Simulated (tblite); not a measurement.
Parent: `[F:1][CH2:2][C@H:3]1[CH2:4][NH:5][SiH2:6][NH:7]1` with F1–C2–C3–C4 65°, C2–C3–C4–N5 155°, C3–C4–N5–Si6 -29°, C4–N5–Si6–N7 13°, N5–Si6–N7–C3 10°, C3H9FN2Si.

Computed geometry: GFN2-xTB, gas phase. One conformer each, not checked by frequencies here.

| coordinate of the parent | value |
| --- | --- |
| F1–C2 | 1.373 Å |
| C2–C3 | 1.528 Å |
| C3–C4 | 1.533 Å |
| C4–N5 | 1.445 Å |
| N5–Si6 | 1.719 Å |
| Si6–N7 | 1.725 Å |
| C3–N7 | 1.444 Å |
| F1–C2–C3 | 110.5° |
| C2–C3–C4 | 111.9° |
| C2–C3–N7 | 109.9° |
| C4–C3–N7 | 106.1° |
| C3–C4–N5 | 106.1° |
| C4–N5–Si6 | 112.1° |
| N5–Si6–N7 | 92.1° |
| C3–N7–Si6 | 112.4° |

How does the shared frame change in `[N:1]#[C:2][CH2:3][Si@@H:4]1[NH:5][CH2:6][C@H:7]([CH2:8][F:9])[NH:10]1` with C2–C3–Si4–N5 169°, C6–C7–C8–F9 69°, C3–Si4–N5–C6 -143°, Si4–N5–C6–C7 37°, N5–C6–C7–C8 85°, C6–C7–N10–Si4 20°, C5H10FN3Si? Atoms pair as F1 = F9, C2 = C8, C3 = C7, C4 = C6, N5 = N5, Si6 = Si4, N7 = N10 (parent first).

```csv
parent,relative,value in the relative,change
F1–C2,F9–C8,1.373 Å,0.000
C2–C3,C8–C7,1.533 Å,+0.005
C3–C4,C7–C6,1.532 Å,-0.001
C4–N5,C6–N5,1.448 Å,+0.003
N5–Si6,N5–Si4,1.720 Å,+0.001
Si6–N7,Si4–N10,1.713 Å,-0.012
C3–N7,C7–N10,1.441 Å,-0.003
F1–C2–C3,F9–C8–C7,110.4°,-0.1
C2–C3–C4,C8–C7–C6,110.5°,-1.4
C2–C3–N7,C8–C7–N10,111.0°,+1.1
C4–C3–N7,C6–C7–N10,105.9°,-0.2
C3–C4–N5,C7–C6–N5,106.0°,-0.1
C4–N5–Si6,C6–N5–Si4,109.4°,-2.7
N5–Si6–N7,N5–Si4–N10,92.3°,+0.2
C3–N7–Si6,C7–N10–Si4,113.1°,+0.7
```

Of the parent's bonds, Si6–N7 changes most (-0.012 Å). Bonds of the relative outside the shared frame: N1≡C2 1.145, C2–C3 1.424, C3–Si4 1.912 Å. Point group C1 → C1.

How does the shared frame change in `[CH3:1][NH:2][Si@@H:3]1[NH:4][CH2:5][C@@H:6]([CH2:7][F:8])[NH:9]1` with C1–N2–Si3–N4 -82°, C5–C6–C7–F8 176°, N2–Si3–N4–C5 -104°, Si3–N4–C5–C6 -27°, N4–C5–C6–C7 -83°, C5–C6–N9–Si3 -35°, C4H12FN3Si? Atoms pair as F1 = F8, C2 = C7, C3 = C6, C4 = C5, N5 = N4, Si6 = Si3, N7 = N9 (parent first).

```
   parent   relative  value in the relative  change
    F1–C2      F8–C7                1.377 Å  +0.004
    C2–C3      C7–C6                1.530 Å  +0.002
    C3–C4      C6–C5                1.530 Å  -0.003
    C4–N5      C5–N4                1.446 Å  +0.001
   N5–Si6     N4–Si3                1.724 Å  +0.005
   Si6–N7     Si3–N9                1.721 Å  -0.004
    C3–N7      C6–N9                1.439 Å  -0.005
 F1–C2–C3   F8–C7–C6                 110.2°    -0.3
 C2–C3–C4   C7–C6–C5                 109.8°    -2.1
 C2–C3–N7   C7–C6–N9                 112.0°    +2.1
 C4–C3–N7   C5–C6–N9                 106.0°    -0.1
 C3–C4–N5   C6–C5–N4                 106.2°    +0.1
C4–N5–Si6  C5–N4–Si3                 110.9°    -1.2
N5–Si6–N7  N4–Si3–N9                  93.3°    +1.2
C3–N7–Si6  C6–N9–Si3                 109.7°    -2.7
```

Of the parent's bonds, F1–C2, N5–Si6, Si6–N7 and C3–N7 change most and about equally (-0.005 to +0.005 Å). Bonds of the relative outside the shared frame: C1–N2 1.440, N2–Si3 1.718 Å. Point group C1 → C1.

How does the shared frame change in `[N:1]#[C:2][Si@@H:3]1[NH:4][CH2:5][C@H:6]([CH2:7][F:8])[NH:9]1` with C5–C6–C7–F8 179°, C2–Si3–N4–C5 -134°, Si3–N4–C5–C6 31°, N4–C5–C6–C7 84°, C5–C6–N9–Si3 28°, C4H8FN3Si? Atoms pair as F1 = F8, C2 = C7, C3 = C6, C4 = C5, N5 = N4, Si6 = Si3, N7 = N9 (parent first).

```tsv
parent	relative	value in the relative	change
F1–C2	F8–C7	1.375 Å	+0.002
C2–C3	C7–C6	1.532 Å	+0.004
C3–C4	C6–C5	1.532 Å	-0.001
C4–N5	C5–N4	1.447 Å	+0.002
N5–Si6	N4–Si3	1.720 Å	+0.001
Si6–N7	Si3–N9	1.716 Å	-0.009
C3–N7	C6–N9	1.444 Å	0.000
F1–C2–C3	F8–C7–C6	109.7°	-0.8
C2–C3–C4	C7–C6–C5	110.6°	-1.3
C2–C3–N7	C7–C6–N9	111.7°	+1.8
C4–C3–N7	C5–C6–N9	105.8°	-0.3
C3–C4–N5	C6–C5–N4	106.0°	-0.1
C4–N5–Si6	C5–N4–Si3	111.2°	-0.9
N5–Si6–N7	N4–Si3–N9	92.5°	+0.4
C3–N7–Si6	C6–N9–Si3	112.2°	-0.2
```

Of the parent's bonds, Si6–N7 changes most (-0.009 Å). Bonds of the relative outside the shared frame: N1≡C2 1.145, C2–Si3 1.873 Å. Point group C1 → C1.

Run times: 4 timed runs behind this (GFN2-xTB geometry optimisation; inputs of 16 to 21 atoms) needed 0.17 to 3 s of wall time each, on one thread of various Arm Neoverse and Intel Xeon processors. The hosts were shared, so the times are rough.
